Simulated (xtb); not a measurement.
xtb input (GFN2-xTB):

```bash
xtb mol.xyz --gfn 2 --ohess tight --chrg 1 --uhf 0
```
mol.xyz:
```
8

S      1.18088430    -1.81600220     0.13626262
Si     0.22228656     0.01158535     0.03120584
S     -2.05013119    -0.19446328    -0.55204072
Cl    -0.00906397     0.80066550     1.88251006
Cl     0.77889600     1.30652978    -1.44641414
H      1.49028645    -1.80508563    -1.17138123
H     -1.89394860    -1.01913021    -1.57290913
H     -2.33923205    -1.29000669     0.31129085
```

End of the output:

```
   ------------------------------------------------------------------------
    298.15    0.104069E-01    0.393687E-01    0.466722E-01   -0.730343E-02
   ------------------------------------------------------------------------

         :::::::::::::::::::::::::::::::::::::::::::::::::::::
         ::                  THERMODYNAMIC                  ::
         :::::::::::::::::::::::::::::::::::::::::::::::::::::
         :: total free energy         -18.515229708640 Eh   ::
         ::.................................................::
         :: total energy              -18.507926280504 Eh   ::
         :: zero point energy           0.028961825997 Eh   ::
         :: G(RRHO) w/o ZPVE           -0.036265254132 Eh   ::
         :: G(RRHO) contrib.           -0.007303428135 Eh   ::
         :::::::::::::::::::::::::::::::::::::::::::::::::::::

optimized geometry written to: xtbopt.xyz

           -------------------------------------------------
          | TOTAL ENERGY              -18.507926280504 Eh   |
          | TOTAL ENTHALPY            -18.468557541901 Eh   |
          | TOTAL FREE ENERGY         -18.515229708640 Eh   |
          | GRADIENT NORM               0.000360214653 Eh/α |
          | HOMO-LUMO GAP               3.836399111073 eV   |
           -------------------------------------------------

------------------------------------------------------------------------
------------------------------------------------------------------------
 total:
 SCF:
 ANC optimizer:
 analytical hessian:
```
